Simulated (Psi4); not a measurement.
C$_{2}$H$_{4}$NO (SMILES [CH2]C(N)=O), doublet, geometry from GFN2-xTB.

Psi4 was given this input:
```
memory 2 GB

molecule {
0 2
O     0.26454729    1.29773969    0.28038356
C    -0.00493724    0.12821280    0.02873673
N     0.98714613   -0.78717018   -0.20832170
C    -1.33891368   -0.38189073   -0.04047884
H     0.79601498   -1.74930651   -0.41636310
H    -1.54281494   -1.41283947   -0.26342944
H    -2.15856718    0.28838609    0.13621077
H     1.94207144   -0.47589881   -0.17078220
}

set {
  basis 6-31g*
  reference uks
}

energy('r2scan')
print_variables()
```

### Question
What total energy does R2SCAN/6-31G* in Psi4 give?

### Answer
-208.4323 Eh

### Question
Give the number of basis functions at the level R2SCAN/6-31G*.

### Answer
68

### Question
What is the computed nuclear repulsion energy (R2SCAN/6-31G*)?

### Answer
114.7680 Eh

### Question
What dipole moment does R2SCAN/6-31G* give?

### Answer
3.80 D

### Question
What <S^2> does R2SCAN/6-31G* give?

### Answer
0.759

These values belong to the state on which the SCF converged, which isn't shown to be the lowest.
